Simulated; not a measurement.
Ni15+, configuration [Ne] 3s2 3p1 (the NIST ground configuration).

Method: non-relativistic Kohn-Sham, LDA (Slater exchange, Perdew-Wang correlation), spin-unpolarised, spherical densities, point nucleus; computed with a radial shooting solver on a logarithmic mesh with Libxc functionals.

Energy parts (eV):
part                      energy
total                 -38005.746
kinetic                37978.930
electron-nucleus      -83474.282
Hartree                 8710.277
exchange-correlation   -1220.671

Orbitals (lengths in bohr, moments of r in powers of bohr):
orbital  occ.  eigenvalue (eV)  <1/r>
1s          2        -8620.921  27.47
2s          2        -1456.178  6.005
2p          6        -1339.481  5.966
3s          2        -513.1712  2.289
3p          1        -475.9957  2.232
3d          0        -419.4411  2.093
4s          0        -256.0632  1.189

The highest occupied level is 3p at -476.00 eV. Virial ratio -V/T = 2.00071.

Run time: the calculation behind this took 0.05 s on one thread (processor not recorded).
